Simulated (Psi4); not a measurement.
Cl$_{3}$Sn (SMILES [Cl][Sn-]([Cl])[Cl]), charge -1, singlet, at a GFN2-xTB geometry (such geometries of metal compounds can be far from the true shape) (core potentials on Sn) (a gas-phase anion, which may not be bound at this level).

Input for Psi4:
```
memory 2 GB

molecule {
-1 1
Sn   -0.00024598    0.00560843    0.57812327
Cl   -1.94257826   -1.06785136   -0.55730815
Cl    0.05159000    2.20812614   -0.58824027
Cl    1.89171173   -1.15677018   -0.55481414
}

set {
  basis def2-svp
}

energy('scf')
print_variables()
```

Q: What nuclear repulsion energy does HF/def2-SVP (Psi4) give?

A: 357.8024 Eh

Q: Give the total energy at the level HF/def2-SVP.

A: -3183.293173 Ry

Q: Estimate the number of basis functions that HF/def2-SVP returns for this input.

A: 80

A gas-phase anion may not be bound at this level; its values then depend on the basis.
